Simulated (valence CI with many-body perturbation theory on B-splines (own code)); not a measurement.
Rn22+ in three bases

Computed by relativistic CI+MBPT: four valence electrons over a frozen Dirac-Fock core [Kr] 4d10 4f14, radial functions for each j: 9 s, 9 p, 8 d, 6 f, 3 g, 1 h, with the one-electron correlation potential Σ1 (screened to all orders), the two-electron term Σ2, the three-electron term Σ3, Breit, model QED; selected single and double excitations, second order for the rest, scaled by the run's own slope (own B-spline code, finite nucleus).

No measured levels were compared; by estimate levels hold to about 250 cm⁻¹ or 0.2 % of their energy and the worst to 1 %, as in measured heavy ions of charge 2 to 7. The list stops below the first excitations out of the core.

The reference run has the lowest level (5s^2 5p1/2^2) J=0 and an ionisation energy of 630.612 eV. Its largest variational space holds 12840 state functions.

Levels are named by their leading jj configuration (3d3/2^4 stands for four electrons in 3d with j = 3/2), which in mixed levels can hold well under half, so a name can repeat and another be missing.

Changed runs:
A. basis 6 s, 6 p, 5 d, 3 f, 1 g
B. basis 5 s, 5 p, 4 d, 2 f

Excitation energies of the reference run in cm⁻¹, and shifts in cm⁻¹:

| Level | Reference | A | B |
| --- | --- | --- | --- |
| (5s^2 5p1/2 5p3/2) J=1 | 322168 | -113 | -308 |
| (5s^2 5p1/2 5p3/2) J=2 | 340334 | -31 | +14 |
| (5s^2 5p3/2^2) J=2 | 676801 | -106 | -181 |
| (5s^2 5p3/2^2) J=0 | 716560 | +10 | +209 |
| (5s 5p1/2^2 5p3/2) J=2 | 752694 | -157 | -313 |
| Ionisation energy (eV) | 630.612 | -0.039 | -0.108 |

Run times: 3 timed runs behind this needed 74 to 98 s of wall time each, on one thread of Arm Neoverse V1. The hosts were shared with other jobs.
